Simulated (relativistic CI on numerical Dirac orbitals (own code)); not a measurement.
# Inner-shell lines of Rg¹⁰⁰⁺

Method of calculation: Dirac-Coulomb-Breit CI, separate exchange-only KLI orbitals for each configuration, QED by a radiative potential, unscaled Slater integrals (own radial code, finite nucleus).

Configurations in the expansion (outside the closed core 2s2 2p6): 1s2 3s, 1s 3s 3p, 1s 3s 4p, 1s 3p2, 1s2 3p, 1s 3p 4p. Levels of other configurations are missing.

The table holds the strongest lines. The upper levels have an inner-shell vacancy. Auger decay, open to those above the ionisation limit, is not computed, and radiative decays to configurations outside the model are missing too. Absolute energies can be off by a few tenths of a per cent, so close lines can change order. LS names give the leading component, which can be well under half, for lower levels too. Brackets number the levels in order of energy.

| λ (Å) | Upper | Lower | A (s⁻¹) | gA (s⁻¹) |
| --- | --- | --- | --- | --- |
| 0.0694791 | 1s 3s 3p 4P°_3/2 [4] | 1s2 3s 2S_1/2 [1] | 1.11e+16 | 4.45e+16 |
| 0.069477 | 1s 3p2 4P_1/2 [7] | 1s2 3p 2P°_1/2 [2] | 1.69e+16 | 3.38e+16 |
| 0.069455 | 1s 3p2 2D_5/2 [12] | 1s2 3p 2P°_3/2 [3] | 1.12e+16 | 6.74e+16 |
| 0.0694548 | 1s 3p2 4P_3/2 [13] | 1s2 3p 2P°_3/2 [3] | 1.06e+16 | 4.22e+16 |
| 0.0694518 | 1s 3p2 2P_1/2 [14] | 1s2 3p 2P°_3/2 [3] | 1.13e+16 | 2.26e+16 |
| 0.0683346 | 1s 3p2 4P_3/2 [13] | 1s2 3p 2P°_1/2 [2] | 9.05e+15 | 3.62e+16 |
| 0.0683317 | 1s 3p2 2P_1/2 [14] | 1s2 3p 2P°_1/2 [2] | 2.53e+16 | 5.05e+16 |
| 0.0683136 | 1s 3s 3p 2P°_3/2 [9] | 1s2 3s 2S_1/2 [1] | 2.10e+16 | 8.42e+16 |
| 0.0683095 | 1s 3p2 2D_3/2 [15] | 1s2 3p 2P°_1/2 [2] | 1.62e+16 | 6.48e+16 |
| 0.0682996 | 1s 3s 3p 2P°_1/2 [10] | 1s2 3s 2S_1/2 [1] | 2.50e+16 | 5.00e+16 |
| 0.0682967 | 1s 3p2 4P_5/2 [16] | 1s2 3p 2P°_3/2 [3] | 6.40e+15 | 3.84e+16 |
| 0.0682864 | 1s 3p2 2P_3/2 [17] | 1s2 3p 2P°_3/2 [3] | 3.79e+16 | 1.52e+17 |
| 0.0682787 | 1s 3p2 2S_1/2 [18] | 1s2 3p 2P°_3/2 [3] | 1.90e+16 | 3.80e+16 |
| 0.0660281 | 1s 3p 4p 2D_5/2 [33] | 1s2 3p 2P°_3/2 [3] | 3.97e+15 | 2.38e+16 |
| 0.0656392 | 1s 3p 4p 2D_3/2 [30] | 1s2 3p 2P°_1/2 [2] | 5.66e+15 | 2.26e+16 |
| 0.065638 | 1s 3p 4p 2P_1/2 [31] | 1s2 3p 2P°_1/2 [2] | 1.06e+16 | 2.12e+16 |
| 0.0656195 | 1s 3s 4p 2P°_3/2 [26] | 1s2 3s 2S_1/2 [1] | 6.59e+15 | 2.64e+16 |
| 0.0656172 | 1s 3s 4p 2P°_1/2 [27] | 1s2 3s 2S_1/2 [1] | 1.06e+16 | 2.12e+16 |
| 0.0655973 | 1s 3p 4p 2D_5/2 [40] | 1s2 3p 2P°_3/2 [3] | 7.19e+15 | 4.31e+16 |
| 0.0655891 | 1s 3p 4p 2P_3/2 [42] | 1s2 3p 2P°_3/2 [3] | 6.50e+15 | 2.60e+16 |

Run time: the calculation behind this needed 0.22 s of wall time on one thread (processor not recorded).
